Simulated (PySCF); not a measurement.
## Atomic charges against the basis set

C4H5ClOSi.
Cartesian coordinates in Å at the PBE0-D3(BJ)/def2-SVP level; atoms count from 1:
```
atom  x, y, z in Å
O1     3.890   -0.184   -1.152
C2     2.938   -0.247   -0.497
C3     1.839   -0.317    0.255
Cl4    2.097   -0.778    1.911
C5     0.514   -0.024   -0.256
C6    -0.625   -0.065    0.462
Si7   -2.290    0.335   -0.264
H8     0.490    0.250   -1.318
H9    -0.546   -0.344    1.520
H10   -2.113    0.684   -1.708
H11   -3.227   -0.828   -0.155
H12   -2.928    1.490    0.442
```

PBE0 throughout (PySCF), one geometry, spherical d and f functions. Geometry: PBE0-D3(BJ)/def2-SVP, one conformer, isolated molecule. The first 7 of 10 kinds of atom are listed.

Mulliken charges (e):

```csv
basis,functions,O1,C2,C3,Cl4,C5,C6,Si7
STO-3G,48,-0.096,+0.225,-0.061,-0.091,-0.081,-0.258,+0.547
6-31G,81,-0.268,+0.337,-0.369,+0.195,-0.020,-0.491,+0.540
pcSseg-0,81,-0.406,+0.393,-0.223,+0.130,-0.084,-0.735,+0.594
6-31G*,116,-0.283,+0.420,-0.252,+0.066,-0.093,-0.379,+0.344
cc-pVDZ,131,-0.060,+0.283,-0.268,-0.025,+0.072,-0.164,+0.259
def2-SVP,131,-0.045,+0.242,-0.193,-0.056,+0.059,-0.266,+0.390
aug-cc-pVDZ,214,-0.276,-0.199,+0.800,-0.325,+1.586,-0.420,-0.519
"6-311+G(2d,p)",235,-0.260,-0.366,+0.758,+0.046,-0.194,-0.446,+0.398
def2-TZVP,259,-0.111,+0.178,+0.100,-0.075,-0.191,-0.257,+0.179
cc-pVTZ,288,-0.106,+0.247,-0.033,-0.084,-0.097,-0.249,+0.198
IGLO-III,313,-0.322,+0.233,+0.200,+0.019,-0.135,-0.391,+0.763
```

IAO charges (e):

| basis | functions | O1 | C2 | C3 | Cl4 | C5 | C6 | Si7 |
| --- | --- | --- | --- | --- | --- | --- | --- | --- |
| STO-3G | 48 | -0.075 | +0.271 | -0.197 | -0.005 | -0.137 | -0.401 | +0.649 |
| 6-31G | 81 | -0.215 | +0.403 | -0.181 | -0.002 | -0.118 | -0.424 | +0.456 |
| pcSseg-0 | 81 | -0.208 | +0.407 | -0.201 | +0.008 | -0.113 | -0.429 | +0.445 |
| 6-31G* | 116 | -0.235 | +0.447 | -0.200 | +0.003 | -0.109 | -0.455 | +0.587 |
| cc-pVDZ | 131 | -0.229 | +0.444 | -0.199 | +0.004 | -0.115 | -0.456 | +0.581 |
| def2-SVP | 131 | -0.229 | +0.439 | -0.199 | +0.010 | -0.112 | -0.454 | +0.598 |
| aug-cc-pVDZ | 214 | -0.241 | +0.452 | -0.194 | +0.003 | -0.120 | -0.462 | +0.583 |
| 6-311+G(2d,p) | 235 | -0.244 | +0.456 | -0.201 | +0.008 | -0.118 | -0.472 | +0.615 |
| def2-TZVP | 259 | -0.244 | +0.458 | -0.203 | +0.010 | -0.116 | -0.475 | +0.623 |
| cc-pVTZ | 288 | -0.243 | +0.457 | -0.201 | +0.007 | -0.117 | -0.471 | +0.608 |
| IGLO-III | 313 | -0.246 | +0.455 | -0.201 | +0.013 | -0.119 | -0.475 | +0.622 |

Hirshfeld charges (e):

```csv
basis,functions,O1,C2,C3,Cl4,C5,C6,Si7
STO-3G,48,-0.025,+0.150,+0.002,-0.126,-0.036,-0.125,+0.357
6-31G,81,-0.108,+0.198,-0.040,-0.017,-0.041,-0.153,+0.280
pcSseg-0,81,-0.099,+0.192,-0.045,+0.003,-0.051,-0.153,+0.304
6-31G*,116,-0.110,+0.211,-0.036,-0.026,-0.037,-0.153,+0.278
cc-pVDZ,131,-0.098,+0.202,-0.045,-0.005,-0.045,-0.156,+0.298
def2-SVP,131,-0.108,+0.207,-0.045,+0.007,-0.049,-0.158,+0.304
aug-cc-pVDZ,214,-0.116,+0.206,-0.052,+0.014,-0.055,-0.167,+0.305
"6-311+G(2d,p)",235,-0.116,+0.207,-0.056,+0.015,-0.053,-0.166,+0.308
def2-TZVP,259,-0.116,+0.210,-0.050,+0.009,-0.051,-0.164,+0.300
cc-pVTZ,288,-0.113,+0.211,-0.048,+0.003,-0.049,-0.162,+0.298
IGLO-III,313,-0.118,+0.205,-0.054,+0.027,-0.056,-0.166,+0.299
```

Problem. Which scheme is steadiest as the basis changes?

Solution. Largest range over the bases for any column: Hirshfeld 0.15 e, IAO 0.20 e, Mulliken 1.78 e. Hirshfeld charges move least and Mulliken charges most, counted in e. Without the minimal STO-3G basis the ranges are Hirshfeld 0.05, IAO 0.18, Mulliken 1.78 e.

Problem. How much do the charges still move between the two largest bases, cc-pVTZ and IGLO-III?

Solution. At most, over all atoms: Mulliken 0.565 e, IAO 0.014 e, Hirshfeld 0.024 e.

Problem. What do the same runs give for the total energy, the frontier levels and the dipole moment?

Solution. 
```json
{"basis": "STO-3G", "energy (Eh)": "-968.4806", "HOMO (eV)": "-4.02", "LUMO (eV)": "0.50", "μ (D)": "1.48"}
{"basis": "6-31G", "energy (Eh)": "-979.5746", "HOMO (eV)": "-6.46", "LUMO (eV)": "-2.29", "μ (D)": "0.46"}
{"basis": "pcSseg-0", "energy (Eh)": "-978.3287", "HOMO (eV)": "-6.74", "LUMO (eV)": "-2.50", "μ (D)": "0.59"}
{"basis": "6-31G*", "energy (Eh)": "-979.6979", "HOMO (eV)": "-6.42", "LUMO (eV)": "-2.10", "μ (D)": "0.49"}
{"basis": "cc-pVDZ", "energy (Eh)": "-979.7610", "HOMO (eV)": "-6.47", "LUMO (eV)": "-2.11", "μ (D)": "0.56"}
{"basis": "def2-SVP", "energy (Eh)": "-979.3374", "HOMO (eV)": "-6.53", "LUMO (eV)": "-2.17", "μ (D)": "0.46"}
{"basis": "aug-cc-pVDZ", "energy (Eh)": "-979.7761", "HOMO (eV)": "-6.61", "LUMO (eV)": "-2.30", "μ (D)": "0.33"}
{"basis": "6-311+G(2d,p)", "energy (Eh)": "-979.8304", "HOMO (eV)": "-6.64", "LUMO (eV)": "-2.33", "μ (D)": "0.31"}
{"basis": "def2-TZVP", "energy (Eh)": "-979.8538", "HOMO (eV)": "-6.62", "LUMO (eV)": "-2.24", "μ (D)": "0.35"}
{"basis": "cc-pVTZ", "energy (Eh)": "-979.8542", "HOMO (eV)": "-6.59", "LUMO (eV)": "-2.21", "μ (D)": "0.41"}
{"basis": "IGLO-III", "energy (Eh)": "-979.8518", "HOMO (eV)": "-6.60", "LUMO (eV)": "-2.25", "μ (D)": "0.25"}
```

The dipole is fixed by the density alone, so its range of 1.23 D shows that the density itself changes with the basis, not only its division among atoms.

Timing: 11 timed runs behind this (inputs of 12 atoms) took 3.7 to 42 s of wall time each (median 11 s), on one thread of Intel Xeon 6975P-C. Among them: PBE0/STO-3G NMR shielding, 3.7 s; PBE0/6-31G NMR shielding, 7.2 s; PBE0/def2-SVP NMR shielding, 10 s; PBE0/aug-cc-pVDZ NMR shielding, 24 s; PBE0/def2-TZVP NMR shielding, 31 s; PBE0/IGLO-III NMR shielding, 42 s. The times give a sense of scale, and aren't a controlled comparison. The hosts were shared with other jobs.
